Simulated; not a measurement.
Steps of a relaxation of CH3BrOZn (`[OH][Zn][CH2]Br`) with RKS PBE0-D4/def2-TZVP.

```sh
$ dft run in.yaml --threads 4 --pin off --events-out ev --progress --plain --max-ram 10444MiB
```

```yaml
crystal:
  periodic: [false, false, false]
  atoms:
    - {symbol: O, position_ang: [-1.814170, 1.000530, -0.858760]}
    - {symbol: Zn, position_ang: [-0.147180, 0.802510, -0.479030]}
    - {symbol: C, position_ang: [1.060300, -0.501000, 0.456750]}
    - {symbol: Br, position_ang: [-0.165550, -1.885680, 1.045440]}
    - {symbol: H, position_ang: [-2.268120, 1.691100, -1.333110]}
    - {symbol: H, position_ang: [1.790100, -0.987980, -0.179720]}
    - {symbol: H, position_ang: [1.544630, -0.119480, 1.348420]}
basis:
  gaussian: {orbitals: def2-TZVP}
hamiltonian: {xc: pbe0, dispersion: d4}
relax: {f_tol: 0.005, max_steps: 150}
```

Positions (Å) and forces (eV/Å) along the path, 9 of 9 steps:

```xyz
7
step=1 energy=-121582.1657 eV
O    -1.814    1.001   -0.859   -1.252    0.450   -0.456
Zn   -0.147    0.803   -0.479    1.198   -1.313    0.939
C     1.060   -0.501    0.457   -0.098    0.784   -0.460
Br   -0.166   -1.886    1.045   -0.089   -0.118    0.055
H    -2.268    1.691   -1.333    0.091    0.143   -0.067
H     1.790   -0.988   -0.180    0.087   -0.004   -0.062
H     1.545   -0.119    1.348    0.063    0.058    0.050
7
step=2 energy=-121582.3887 eV
O    -1.892    1.055   -0.902   -0.412    0.441   -0.318
Zn   -0.252    0.650   -0.409    0.234   -0.615    0.387
C     1.080   -0.520    0.470   -0.193    0.732   -0.447
Br   -0.100   -1.940    1.088    0.044   -0.201    0.122
H    -2.229    1.810   -1.395    0.403   -0.248    0.209
H     1.820   -0.963   -0.192   -0.037   -0.055    0.024
H     1.573   -0.092    1.340   -0.039   -0.054    0.024
7
step=3 energy=-121582.5037 eV
O    -1.943    1.108   -0.939    0.084    0.409   -0.225
Zn   -0.367    0.506   -0.346   -0.597    0.295   -0.264
C     1.054   -0.506    0.458    0.039   -0.063    0.040
Br    0.036   -2.038    1.165    0.068   -0.073    0.053
H    -2.125    1.919   -1.441    0.454   -0.644    0.447
H     1.796   -0.930   -0.215   -0.030    0.059    0.011
H     1.549   -0.058    1.318   -0.018    0.017   -0.062
7
step=4 energy=-121582.5499 eV
O    -1.964    1.146   -0.965    0.018    0.368   -0.211
Zn   -0.457    0.445   -0.326   -0.254    0.191   -0.150
C     1.008   -0.527    0.462   -0.041   -0.135    0.071
Br    0.160   -2.140    1.243    0.195    0.247   -0.110
H    -2.020    1.979   -1.457    0.265   -0.582    0.378
H     1.760   -0.886   -0.241   -0.095   -0.034    0.033
H     1.514   -0.019    1.283   -0.088   -0.057   -0.011
7
step=5 energy=-121582.5704 eV
O    -1.975    1.165   -0.979   -0.098    0.291   -0.183
Zn   -0.513    0.419   -0.320    0.008    0.057   -0.032
C     0.973   -0.529    0.458    0.038   -0.214    0.127
Br    0.262   -2.175    1.280   -0.006    0.117   -0.067
H    -1.941    2.003   -1.456    0.116   -0.374    0.233
H     1.720   -0.876   -0.255   -0.036    0.090    0.010
H     1.474   -0.007    1.273   -0.021    0.032   -0.089
7
step=6 energy=-121582.5750 eV
O    -1.992    1.156   -0.976    0.150   -0.352    0.227
Zn   -0.520    0.401   -0.311   -0.205    0.133   -0.108
C     0.977   -0.538    0.464   -0.303    0.108   -0.108
Br    0.249   -2.160    1.270    0.003   -0.086    0.050
H    -1.884    1.983   -1.437    0.053    0.232   -0.125
H     1.708   -0.855   -0.268    0.169   -0.074   -0.068
H     1.462    0.013    1.258    0.134    0.040    0.133
7
step=7 energy=-121582.5799 eV
O    -1.994    1.155   -0.976   -0.019    0.020   -0.015
Zn   -0.533    0.404   -0.315    0.071   -0.049    0.039
C     0.966   -0.533    0.459   -0.035    0.021   -0.019
Br    0.261   -2.168    1.276   -0.001    0.003   -0.001
H    -1.872    1.987   -1.436   -0.014    0.005   -0.005
H     1.709   -0.856   -0.266   -0.001    0.002    0.001
H     1.464    0.011    1.258    0.000   -0.001   -0.001
7
step=8 energy=-121582.5801 eV
O    -1.993    1.156   -0.977    0.007   -0.006    0.005
Zn   -0.531    0.404   -0.314    0.002    0.002   -0.001
C     0.966   -0.532    0.459   -0.003    0.001    0.000
Br    0.260   -2.168    1.276   -0.001    0.002   -0.001
H    -1.877    1.988   -1.437    0.000    0.000    0.000
H     1.710   -0.857   -0.265   -0.002    0.002    0.000
H     1.465    0.011    1.259   -0.003   -0.001   -0.003
7
step=9 energy=-121582.5801 eV
O    -1.992    1.155   -0.976    0.001    0.000    0.000
Zn   -0.529    0.404   -0.315   -0.001    0.001   -0.001
C     0.966   -0.532    0.459   -0.001    0.000    0.000
Br    0.259   -2.167    1.275    0.000    0.001   -0.001
H    -1.878    1.987   -1.437    0.000   -0.001    0.001
H     1.710   -0.857   -0.266    0.000   -0.001    0.001
H     1.465    0.011    1.259    0.000   -0.001    0.000
```

Hardware: 4 threads of an Arm Neoverse V2 on a shared host. Wall time 39 s, peak host memory 0.53 GiB.
